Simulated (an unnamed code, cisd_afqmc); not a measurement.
System: CH$_{2}$N, charge 0, doublet. CH2N (SMILES C=[N], doublet).
B3LYP-D3(BJ)/def2-TZVP minimum from the unnamed code:
```xyz
4

N      0.6782     0.2132     0.1933
C     -0.4611    -0.1449    -0.1314
H     -0.6437    -1.1146    -0.6137
H     -1.3376     0.4917     0.0492
```
Charge 0, spin multiplicity 2.

Atomisation energy term by term, kcal/mol (programs: unnamed code, cisd_afqmc). UHF or UKS for unpaired electrons; spin-orbit terms are left out. Cores are frozen in correlated methods. Rows without X2C or -DK are non-relativistic. The Monte Carlo rows (phaseless AFQMC, CISD trial, step 0.005/hartree) carry one-sigma bars that omit the constraint's bias. Outlying blocks are dropped, and bars are widened where a walk drifts. Over all cases where full CI ran beside it in this data, AFQMC minus full CI had a median of +0.1 mEh and passed +0.4 mEh in a tenth of the cases. CBS(X,Y): correlation extrapolated as X^-3, Hartree-Fock from the larger set (Q,5: extrapolated as (X+1)exp(-9√X)). A bracket is a step between two methods taken in the basis named. 'core' is core correlation in cc-pwCVTZ, 'X2C' scalar relativity in cc-pVTZ-DK, both at CCSD(T). Where a partner has so few electrons that a lower coupled-cluster level is exact, that level stands in. The UHF reference of CH2N (C=[N], doublet) is spin-contaminated (<S^2> up to 0.18 over the pure value in the sets run).

```
term                                                basis  kcal/mol
-----------------------  --------------------------------  --------
Hartree-Fock                         CBS(cc-pVQZ,cc-pV5Z)    235.86
CCSD correlation                     CBS(cc-pVQZ,cc-pV5Z)     98.41
(T)                                  CBS(cc-pVQZ,cc-pV5Z)      7.21
CCSDT(Q) - CCSD(T)                                cc-pVTZ      0.71
CCSDTQ - CCSDT(Q)                                 cc-pVDZ     -0.05
core correlation                                cc-pwCVTZ      1.51
scalar relativity                         X2C, cc-pVTZ-DK     -0.25
minus zero-point energy  B3LYP-D3(BJ)/def2-TZVP, harmonic    -15.75
sum: D0                                                       327.6
```

The step beyond CCSD(T) by other levels: CCSDTQ in cc-pVDZ 0.84; AFQMC/CISD in cc-pVDZ 0.74 ± 0.17; CCSDT(Q) in cc-pVDZ 0.89; AFQMC/CISD in cc-pVTZ 0.35 ± 0.37 kcal/mol.
